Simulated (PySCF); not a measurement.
Species: C₆H₆ClO₂ (doublet state).
Numbering: `[OH:1][C:2]1=[C:3]([OH:4])[CH2:5][CH:6][C:7]([Cl:8])=[CH:9]1` (hydrogens: H10 on O1; H11 on O4; H12, H13 on C5; H14 on C6; H15 on C9)

Structure used (GFN2-xTB), in Å, numbered top down from 1:
```xyz
15
C6H6ClO2 angstrom
O     -2.3422    1.0107    0.3143
C     -1.0602    0.5936    0.1196
C     -0.7720   -0.7427    0.2814
O     -1.7647   -1.6057    0.6302
C      0.6052   -1.2898    0.0876
C      1.6131   -0.2570   -0.2932
C      1.2593    1.0404   -0.4342
Cl     2.4597    2.2102   -0.8754
C     -0.0520    1.5003   -0.2378
H     -2.3927    1.9626    0.1675
H     -1.4166   -2.5023    0.7013
H      0.5810   -2.0781   -0.6842
H      0.9330   -1.7948    1.0124
H      2.6270   -0.5850   -0.4488
H     -0.2824    2.5455   -0.3625
```

The hyperfine couplings belong to this conformer and change with its torsions.

Level of theory: UKS B3LYP, pcH-1 on C Cl H O, non-relativistic, mean-field spin-orbit, GIAO in PySCF 2.14.0. Geometry: GFN2-xTB, one conformer, isolated molecule. Couplings are sensitive to structure, and on GFN2-xTB geometries they can be far from those on DFT ones. Stability of the SCF solution: not tested. ⟨S²⟩ is 0.781 where a pure state has 0.75.

Principal values of hyperfine tensors in MHz (contact, dipolar and spin–orbit terms together), for some of the nuclei:

| atom | isotope | A1 | A2 | A3 | alike by the symmetry of this geometry |
| --- | --- | --- | --- | --- | --- |
| H13 | 1H | 136.84 | 140.24 | 144.00 | H12 |
| C9 | 13C | 2.25 | 4.58 | 117.75 | none |
| C3 | 13C | 1.54 | 2.29 | 118.22 | none |
| C7 | 13C | -59.20 | -27.77 | -25.51 | none |
| C2 | 13C | -54.43 | -29.22 | -26.88 | none |
| H15 | 1H | -51.38 | -31.90 | -12.89 | none |
| C6 | 13C | 2.59 | 4.68 | 87.18 | none |
| H14 | 1H | -37.44 | -24.97 | -9.15 | none |

Task: Split each tensor into its isotropic and traceless parts, and turn a_iso into mT with g = 2.0027.

Result: a_iso = (A1 + A2 + A3)/3, Ti = Ai − a_iso; 1 mT corresponds to 28.030 MHz. The tensors hold a spin–orbit part: the run splits a_iso into a_FC + a_SO, and T includes its anisotropic share.

```
atom  a_iso (MHz)    a_FC   a_SO  a_iso (mT)      T1      T2     T3
 H13       140.36  140.36   0.00       5.008   -3.52   -0.12   3.64
  C9        41.53   41.60  -0.07       1.482  -39.28  -36.94  76.22
  C3        40.68   40.69  -0.01       1.451  -39.15  -38.39  77.54
  C7       -37.49  -37.44  -0.06      -1.338  -21.71    9.73  11.98
  C2       -36.84  -36.85   0.01      -1.314  -17.59    7.62   9.96
 H15       -32.06  -32.06   0.00      -1.144  -19.33    0.16  19.17
  C6        31.48   31.51  -0.03       1.123  -28.89  -26.80  55.69
 H14       -23.85  -23.85   0.01      -0.851  -13.59   -1.12  14.70
```

Task: What spin density at the nucleus of C9 lies behind its contact coupling (g_N = 1.40482)?

Result: a_FC = 800.24 MHz bohr³ × g_N × ρ(0)/(2S). With a_FC = 41.60 MHz and 2S = 1, ρ(0) = 0.037 bohr⁻³.

Task: C5 (13C, g_N = 1.40482) isn't in the table. Its spin density at the nucleus is -0.02992 bohr⁻³. What is its contact coupling?

Result: By the same relation, a_FC = -33.6 MHz. Its full tensor has the principal values -34.16, -33.58, -33.13 MHz.

Task: What first-order splitting does C9 cause when the field lies along A1, A2 or A3 of its tensor (g taken as isotropic, no quadrupole term)?

Result: 2 lines (I = 1/2), spaced by |A_i|/(g × 13.996): 0.08, 0.16, 4.20 mT along the axes of A1, A2 and A3.

The run took 2.2 min of wall time (with the writing of density and orbital grids) on Arm Neoverse V1, one thread, no GPU, shared host with 32 logical CPUs at a one-minute load of 29, and the process peaked at 0.97 GiB of memory.

The SMILES draws the unpaired electron on C6; the largest computed Mulliken spin population is on C9 (0.49 against 0.36).
